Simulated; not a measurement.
`[F][Zn][CH2][SeH]` + CH₃OH → `[F][ZnH]` + `COC[SeH]`  (formal exchange of groups at a Zn–C bond)

Gas-phase electronic energies from the program, PBE0-D4/def2-TZVP geometries. CCSD(T)/CBS is the MP2 limit (def2-TZVPP, def2-QZVPP) plus CCSD(T) − MP2 in def2-TZVPP, frozen cores. This one scheme is used for every species. Functionals use def2-TZVPP. B3LYP here is the variant with VWN-RPA as its local correlation; programs differ in this. For Se outer-core shells are correlated without core-valence functions, which leaves a few kJ/mol of doubt a bond. Scalar relativity is left out up to krypton. One conformer a species, not always the lowest.

```tsv
level	ΔE (kcal/mol)	difference from CCSD(T)/CBS
r2SCAN-D4	9.3	-3.4
PBE0-D4	10.4	-2.3
B3LYP-D4	9.1	-3.6
ωB97M-V	10.3	-2.4
B2PLYP	11.0	-1.7
PBE	9.9	-2.8
B3LYP	10.1	-2.6
MP2/def2-TZVPP	13.2	0.5
SCS-MP2/def2-TZVPP	12.2	-0.5
CCSD/def2-TZVPP	11.5	-1.2
CCSD(T)/def2-TZVPP	11.2	-1.5
HF/def2-QZVPP	10.4	-2.3
MP2/def2-QZVPP	14.2	1.5
HF/CBS(def2)	10.5	-2.2
MP2/CBS(def2)	14.7	2.0
CCSD/CBS(def2)	13.0	0.3
CCSD(T)/CBS	12.7	0
```

Largest T1 diagnostic among the species: 0.018.

From PBE to PBE0 (25 % exact exchange), in def2-TZVPP and without D4, ΔE moves by +1.1 kcal/mol. In def2-TZVPP, CCSD(T) changes the Hartree–Fock value by +1.1 kcal/mol (the triples alone add −0.3 kcal/mol) and MP2 changes it by +3.1 kcal/mol.

CCSD(T)/CBS has its own doubt, a few kJ/mol and more with outer-core shells, so smaller differences from it don't rank the levels.

Wall-clock times of runs on species here (3 to 10 atoms): PBE0-D4/def2-TZVPP single point (4 runs), 0.81 to 3.1 s each on 2 to 4 threads; B97M-V/def2-TZVPP single point (3 runs), 2.1 to 6 s each on 2 to 4 threads; MP2/def2-QZVPP single point, 16 s on 4 threads; CCSD(T)/def2-QZVPP single point, 87 s on 2 threads. They ran on AMD EPYC 7R13 or Arm Neoverse V2 (where recorded). Some hosts were shared, and the program was a development build.
